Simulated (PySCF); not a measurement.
**Atomic charges against the basis set**

C3H3F3O2.
Geometry (PBE0-D3(BJ)/def2-SVP, Å), atoms numbered from 1 in this order:
```xyz
11
C3H3F3O2 angstrom
C     -1.8297    0.1449    0.5479
O     -0.4696    0.5280    0.3873
C      0.3525   -0.4146   -0.0371
O      0.0663   -1.5442   -0.3027
C      1.7817    0.1505   -0.1350
F      1.8124    1.2158   -0.9311
F      2.2092    0.5177    1.0706
F      2.6037   -0.7635   -0.6156
H     -1.9175   -0.6544    1.2978
H     -2.3616    1.0420    0.8818
H     -2.2435   -0.2162   -0.4043
```

PBE0 throughout (PySCF), one geometry, spherical d and f functions. One conformer (not necessarily the lowest) at the PBE0-D3(BJ)/def2-SVP geometry, without solvent, vibrations or thermal averaging. Atoms taken as equivalent share a column and are averaged.

Mulliken charges (e):

```json
{"basis": "STO-3G", "functions": "43", "C1": "-0.134", "O2": "-0.183", "C3": "+0.212", "O4": "-0.222", "C5": "+0.331", "F6/F7/F8": "-0.105", "H9/H10/H11": "+0.104"}
{"basis": "pcSseg-0", "functions": "78", "C1": "-0.343", "O2": "-0.625", "C3": "+0.589", "O4": "-0.454", "C5": "+0.992", "F6/F7/F8": "-0.312", "H9/H10/H11": "+0.259"}
{"basis": "6-31G", "functions": "78", "C1": "-0.259", "O2": "-0.483", "C3": "+0.450", "O4": "-0.365", "C5": "+0.794", "F6/F7/F8": "-0.256", "H9/H10/H11": "+0.211"}
{"basis": "6-31G*", "functions": "118", "C1": "-0.299", "O2": "-0.444", "C3": "+0.474", "O4": "-0.420", "C5": "+0.930", "F6/F7/F8": "-0.287", "H9/H10/H11": "+0.206"}
{"basis": "cc-pVDZ", "functions": "127", "C1": "+0.055", "O2": "-0.255", "C3": "+0.141", "O4": "-0.223", "C5": "+0.535", "F6/F7/F8": "-0.154", "H9/H10/H11": "+0.070"}
{"basis": "def2-SVP", "functions": "127", "C1": "+0.108", "O2": "-0.320", "C3": "+0.137", "O4": "-0.215", "C5": "+0.579", "F6/F7/F8": "-0.166", "H9/H10/H11": "+0.070"}
{"basis": "pcSseg-1", "functions": "151", "C1": "-0.047", "O2": "-0.450", "C3": "+0.363", "O4": "-0.372", "C5": "+0.859", "F6/F7/F8": "-0.253", "H9/H10/H11": "+0.136"}
{"basis": "aug-cc-pVDZ", "functions": "211", "C1": "+0.798", "O2": "-0.498", "C3": "+0.293", "O4": "-0.485", "C5": "+1.694", "F6/F7/F8": "-0.457", "H9/H10/H11": "-0.143"}
{"basis": "6-311+G(2d,p)", "functions": "234", "C1": "-0.245", "O2": "-0.337", "C3": "+0.446", "O4": "-0.400", "C5": "+0.892", "F6/F7/F8": "-0.290", "H9/H10/H11": "+0.172"}
{"basis": "def2-TZVP", "functions": "266", "C1": "-0.232", "O2": "-0.197", "C3": "+0.233", "O4": "-0.281", "C5": "+0.451", "F6/F7/F8": "-0.141", "H9/H10/H11": "+0.149"}
{"basis": "cc-pVTZ", "functions": "282", "C1": "-0.119", "O2": "-0.181", "C3": "+0.158", "O4": "-0.267", "C5": "+0.511", "F6/F7/F8": "-0.142", "H9/H10/H11": "+0.108"}
{"basis": "IGLO-III", "functions": "310", "C1": "-0.230", "O2": "-0.256", "C3": "+0.490", "O4": "-0.418", "C5": "+0.517", "F6/F7/F8": "-0.180", "H9/H10/H11": "+0.146"}
{"basis": "pcSseg-2", "functions": "330", "C1": "+0.120", "O2": "-0.349", "C3": "+0.366", "O4": "-0.371", "C5": "+0.745", "F6/F7/F8": "-0.227", "H9/H10/H11": "+0.057"}
```

IAO charges (e):

| basis | functions | C1 | O2 | C3 | O4 | C5 | F6/F7/F8 | H9/H10/H11 |
| --- | --- | --- | --- | --- | --- | --- | --- | --- |
| STO-3G | 43 | -0.262 | -0.172 | +0.210 | -0.232 | +0.416 | -0.133 | +0.146 |
| pcSseg-0 | 78 | -0.232 | -0.292 | +0.419 | -0.382 | +0.711 | -0.243 | +0.168 |
| 6-31G | 78 | -0.254 | -0.289 | +0.423 | -0.384 | +0.709 | -0.243 | +0.174 |
| 6-31G* | 118 | -0.214 | -0.314 | +0.475 | -0.417 | +0.779 | -0.263 | +0.161 |
| cc-pVDZ | 127 | -0.213 | -0.311 | +0.469 | -0.411 | +0.772 | -0.262 | +0.160 |
| def2-SVP | 127 | -0.204 | -0.309 | +0.468 | -0.410 | +0.772 | -0.263 | +0.157 |
| pcSseg-1 | 151 | -0.211 | -0.315 | +0.476 | -0.419 | +0.777 | -0.264 | +0.162 |
| aug-cc-pVDZ | 211 | -0.221 | -0.316 | +0.484 | -0.425 | +0.784 | -0.267 | +0.165 |
| 6-311+G(2d,p) | 234 | -0.223 | -0.318 | +0.486 | -0.426 | +0.783 | -0.267 | +0.166 |
| def2-TZVP | 266 | -0.220 | -0.319 | +0.488 | -0.427 | +0.793 | -0.270 | +0.165 |
| cc-pVTZ | 282 | -0.222 | -0.318 | +0.486 | -0.425 | +0.791 | -0.269 | +0.165 |
| IGLO-III | 310 | -0.223 | -0.318 | +0.487 | -0.427 | +0.788 | -0.269 | +0.166 |
| pcSseg-2 | 330 | -0.221 | -0.319 | +0.487 | -0.427 | +0.792 | -0.270 | +0.166 |

Hirshfeld charges (e):

```csv
basis,functions,C1,O2,C3,O4,C5,F6/F7/F8,H9/H10/H11
STO-3G,43,+0.048,-0.099,+0.126,-0.189,+0.248,-0.075,+0.030
pcSseg-0,78,-0.017,-0.092,+0.178,-0.231,+0.247,-0.085,+0.056
6-31G,78,-0.006,-0.110,+0.182,-0.237,+0.255,-0.087,+0.059
6-31G*,118,-0.008,-0.100,+0.184,-0.246,+0.246,-0.081,+0.055
cc-pVDZ,127,-0.024,-0.082,+0.173,-0.230,+0.235,-0.079,+0.054
def2-SVP,127,-0.025,-0.087,+0.183,-0.236,+0.244,-0.082,+0.056
pcSseg-1,151,-0.024,-0.095,+0.185,-0.237,+0.251,-0.085,+0.058
aug-cc-pVDZ,211,-0.030,-0.097,+0.182,-0.232,+0.247,-0.084,+0.060
"6-311+G(2d,p)",234,-0.020,-0.099,+0.179,-0.233,+0.248,-0.085,+0.060
def2-TZVP,266,-0.026,-0.095,+0.183,-0.234,+0.245,-0.083,+0.059
cc-pVTZ,282,-0.029,-0.091,+0.182,-0.234,+0.243,-0.082,+0.058
IGLO-III,310,-0.029,-0.096,+0.182,-0.233,+0.247,-0.084,+0.061
pcSseg-2,330,-0.031,-0.096,+0.185,-0.234,+0.246,-0.084,+0.061
```

ESP-fitted charges (e):

```
        basis  functions      C1      O2      C3      O4      C5  F6/F7/F8  H9/H10/H11
       STO-3G         43  -0.296  -0.232  +0.473  -0.363  +0.420    -0.145      +0.145
     pcSseg-0         78  -0.221  -0.434  +0.723  -0.542  +0.769    -0.264      +0.166
        6-31G         78  -0.140  -0.447  +0.759  -0.533  +0.609    -0.226      +0.143
       6-31G*        118  -0.204  -0.318  +0.669  -0.471  +0.267    -0.121      +0.140
      cc-pVDZ        127  -0.176  -0.300  +0.610  -0.453  +0.389    -0.154      +0.131
     def2-SVP        127  -0.150  -0.337  +0.661  -0.479  +0.414    -0.164      +0.128
     pcSseg-1        151  -0.159  -0.356  +0.688  -0.499  +0.423    -0.168      +0.136
  aug-cc-pVDZ        211  -0.239  -0.298  +0.666  -0.484  +0.357    -0.151      +0.149
6-311+G(2d,p)        234  -0.255  -0.294  +0.657  -0.478  +0.354    -0.150      +0.155
    def2-TZVP        266  -0.235  -0.293  +0.657  -0.479  +0.335    -0.143      +0.148
      cc-pVTZ        282  -0.233  -0.289  +0.650  -0.471  +0.315    -0.137      +0.146
     IGLO-III        310  -0.237  -0.292  +0.658  -0.477  +0.322    -0.141      +0.149
     pcSseg-2        330  -0.232  -0.308  +0.667  -0.492  +0.411    -0.165      +0.150
```

Some averages cover members that differ in this geometry, most widely: H9/H10/H11, Mulliken in aug-cc-pVDZ -0.275 to -0.077 e.

Which scheme is steadiest as the basis changes?

Largest range over the bases for any column: Hirshfeld 0.08 e, IAO 0.38 e, ESP-fitted 0.50 e, Mulliken 1.36 e. Hirshfeld charges move least and Mulliken charges most, counted in e. Without the minimal STO-3G basis the ranges are Hirshfeld 0.03, IAO 0.08, ESP-fitted 0.50, Mulliken 1.24 e.

How much do the charges still move between the two largest bases, IGLO-III and pcSseg-2?

At most, over all atoms: Mulliken 0.350 e, IAO 0.004 e, Hirshfeld 0.003 e, ESP-fitted 0.089 e.

What do the same runs give for the total energy, the frontier levels and the dipole moment?

```json
{"basis": "STO-3G", "energy (Eh)": "-557.7268", "HOMO (eV)": "-4.51", "LUMO (eV)": "3.01", "μ (D)": "1.82"}
{"basis": "pcSseg-0", "energy (Eh)": "-564.1915", "HOMO (eV)": "-9.16", "LUMO (eV)": "-1.13", "μ (D)": "3.12"}
{"basis": "6-31G", "energy (Eh)": "-565.3453", "HOMO (eV)": "-9.01", "LUMO (eV)": "-1.08", "μ (D)": "3.19"}
{"basis": "6-31G*", "energy (Eh)": "-565.5217", "HOMO (eV)": "-8.59", "LUMO (eV)": "-0.47", "μ (D)": "2.69"}
{"basis": "cc-pVDZ", "energy (Eh)": "-565.5648", "HOMO (eV)": "-8.63", "LUMO (eV)": "-0.51", "μ (D)": "2.73"}
{"basis": "def2-SVP", "energy (Eh)": "-565.1065", "HOMO (eV)": "-8.82", "LUMO (eV)": "-0.68", "μ (D)": "2.81"}
{"basis": "pcSseg-1", "energy (Eh)": "-565.4877", "HOMO (eV)": "-9.00", "LUMO (eV)": "-0.85", "μ (D)": "2.94"}
{"basis": "aug-cc-pVDZ", "energy (Eh)": "-565.6103", "HOMO (eV)": "-9.01", "LUMO (eV)": "-0.95", "μ (D)": "2.89"}
{"basis": "6-311+G(2d,p)", "energy (Eh)": "-565.7156", "HOMO (eV)": "-9.06", "LUMO (eV)": "-0.98", "μ (D)": "2.93"}
{"basis": "def2-TZVP", "energy (Eh)": "-565.7743", "HOMO (eV)": "-8.98", "LUMO (eV)": "-0.87", "μ (D)": "2.86"}
{"basis": "cc-pVTZ", "energy (Eh)": "-565.7454", "HOMO (eV)": "-8.89", "LUMO (eV)": "-0.77", "μ (D)": "2.80"}
{"basis": "IGLO-III", "energy (Eh)": "-565.7803", "HOMO (eV)": "-9.03", "LUMO (eV)": "-0.94", "μ (D)": "2.90"}
{"basis": "pcSseg-2", "energy (Eh)": "-565.7696", "HOMO (eV)": "-9.04", "LUMO (eV)": "-0.94", "μ (D)": "2.92"}
```

The dipole is fixed by the density alone, so its range of 1.37 D shows that the density itself changes with the basis, not only its division among atoms.

Cost: 13 timed runs behind this (inputs of 11 atoms) took 2.9 to 59 s of wall time each (median 14 s), on one thread (processor not recorded). For example: PBE0/STO-3G NMR shielding, 2.9 s; PBE0/6-31G NMR shielding, 6.3 s; PBE0/pcSseg-1 NMR shielding, 14 s; PBE0/6-311+G(2d,p) NMR shielding, 23 s; PBE0/IGLO-III NMR shielding, 49 s; PBE0/pcSseg-2 NMR shielding, 59 s. This isn't a like-for-like benchmark.
